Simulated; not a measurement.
Molecule: AlCl, net charge 0, triplet state (an excited state: the ground state of AlCl is a closed-shell singlet, whose electron affinity is far smaller). SMILES: [Al][Cl]
Geometry from a B3LYP-D3(BJ)/def2-TZVP optimisation:
```
Al
Cl 1 2.1255
```
Charge 0, spin multiplicity 3.

Wanted: vertical electron affinity (to the doublet state of charge -1; a negative value means that the extra electron is unbound and the number depends on the basis; each state is the SCF solution reached for its spin), in eV. Frozen core in correlated methods unless marked; unrestricted references for open shells; no spin-orbit coupling. Non-relativistic. Only the aug- sets hold the full diffuse shells that anions need, so the other rows hang on the basis. Basis-set limits of correlation are two-point, X^-3; Hartree-Fock from the larger set.

| level | program | vertical electron affinity (eV) |
|---|---|---|
| MP2/aug-cc-pV(Q+d)Z | unnamed code | 2.79 |
| RI-MP2/CBS(def2-TZVPPD,def2-QZVPPD) | unnamed code | 2.74 |

### Question
What does CCSD(T)/CBS(aug-cc-pV(T+d)Z,aug-cc-pV(Q+d)Z) give?

### Answer
3.03 eV, so RI-MP2/CBS(def2-TZVPPD,def2-QZVPPD) differs from it by -0.29 eV.
